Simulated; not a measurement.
C6H10O2 can be A, `CC(=O)C(C)C(C)=O`, or B, `C/C=C/C(=O)OCC`.

Gas-phase electronic energies from the program, PBE0-D4/def2-TZVP geometries. CCSD(T)/CBS is the MP2 limit (def2-TZVPP, def2-QZVPP) plus CCSD(T) − MP2 in def2-TZVPP, frozen cores. DFT in def2-TZVPP. B3LYP here is the variant with VWN-RPA as its local correlation; programs differ in this. One conformer a species, not always the lowest.

**Question.** Which is lower in electronic energy at CCSD(T)/CBS, and by how much? (An estimate is asked.)

**Answer.** Computed: A, by 4.0 kcal/mol.

**Question.** Give E(B) − E(A) in kcal/mol with ωB97M-V, CCSD(T)/def2-TZVPP, PBE-D4, PBE0-D4, B2PLYP, r2SCAN-D4, B3LYP. (Best estimate.)

**Answer.** Computed: ωB97M-V 4.5, CCSD(T)/def2-TZVPP 4.3, PBE-D4 4.0, PBE0-D4 3.7, B2PLYP 2.4, r2SCAN-D4 3.5, B3LYP 0.6. None reverses the order clearly.

Largest T1 diagnostic: 0.014.

In def2-TZVPP, CCSD(T) changes the Hartree–Fock value by +3.7 kcal/mol (the triples alone add +0.2 kcal/mol) and MP2 changes it by +4.8 kcal/mol. The D4 term adds +2.2 kcal/mol with B3LYP and +1.2 kcal/mol with PBE0; it sums over pairs of atoms, weighted by their polarisabilities, and B3LYP, whose exchange is more repulsive, gets the larger term.

Wall-clock times of runs on species here (18 atoms): B97M-V/def2-TZVPP single point, 8 s; PBE0-D4/def2-TZVP relaxation (2 runs), 31 to 34 s each. They ran on one NVIDIA H100 GPU, with 2 threads of AMD EPYC 7R13. The hosts and some GPUs were shared, so the times are rough. The program was a development build.
